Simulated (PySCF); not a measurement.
## Circular dichroism: `CO[C@H]1C[C@H](C)[S@@]1=O`, C$_{5}$H$_{10}$O$_{2}$S

Geometry:
```
atom   x (Å)   y (Å)   z (Å)
  C1  -2.909   0.375  -0.249
  O2  -1.724   1.137  -0.187
  C3  -0.585   0.374  -0.337
  C4   0.717   1.126  -0.093
  C5   1.429   0.024   0.691
  C6   2.340  -0.862  -0.123
  S7  -0.200  -0.847   1.066
  O8  -0.178  -2.198   0.501
  H9  -2.911  -0.395   0.530
 H10  -3.732   1.067  -0.089
 H11  -3.015  -0.110  -1.226
 H12  -0.593  -0.222  -1.260
 H13   1.232   1.447  -0.999
 H14   0.513   2.000   0.524
 H15   1.911   0.358   1.609
 H16   2.680  -1.703   0.479
 H17   3.207  -0.303  -0.469
 H18   1.811  -1.262  -0.985
```

Level of theory: TDDFT CAM-B3LYP/def2-SVPD circular dichroism and optical rotation, one conformer, gas phase (PySCF 2.14.0). Geometry: GFN2-xTB.

The molecule is flexible and this is one conformer; a measurement averages over conformers.

Question: What are the CIP labels of the stereocentres?

Answer: C3 R, C5 S, S7 S.

Question: Which excitations and rotatory strengths does the calculation give?

Answer: Rotatory strengths R in 10⁻⁴⁰ esu² cm², velocity form and length form (origin at the centre of mass); f in length form.
```csv
state,E (eV),λ (nm),f,R (velocity),R (length),main
1,5.16,240,0.035,+0.9,+3.9,HOMO→LUMO 0.83
2,5.67,219,0.010,-30.7,-33.2,"HOMO→LUMO+2 0.62, HOMO→LUMO+4 0.18"
3,6.12,203,0.010,+0.4,+0.5,"HOMO−1→LUMO 0.71, HOMO−1→LUMO+2 0.12"
4,6.42,193,0.039,-25.9,-26.4,HOMO→LUMO+1 0.72
5,6.69,185,0.027,+40.4,+42.5,"HOMO−1→LUMO+2 0.45, HOMO−1→LUMO+4 0.15"
6,6.74,184,0.027,+16.4,+15.5,"HOMO→LUMO+3 0.47, HOMO→LUMO+4 0.26"
7,7.05,176,0.016,+5.4,+5.4,"HOMO→LUMO+3 0.33, HOMO→LUMO+4 0.23"
8,7.23,172,0.010,+9.1,+10.0,HOMO−1→LUMO+1 0.73
```

Among the states computed, the strongest CD band (largest |R|) is state 5. The largest dissymmetry factor in size, g = 4R/(D+G), with D and G the electric and magnetic dipole strengths, is -0.024 for state 2 (velocity form, f = 0.011), among bands with |R| over 0.5. The mirror image has the same energies and oscillator strengths and all R with the opposite sign.

The PySCF run behind this (18 atoms in its input) took 2.1 min (wall time) on one thread of Intel Xeon Platinum 8259CL, with a peak memory of 1.1 GiB. The host was shared with other jobs.
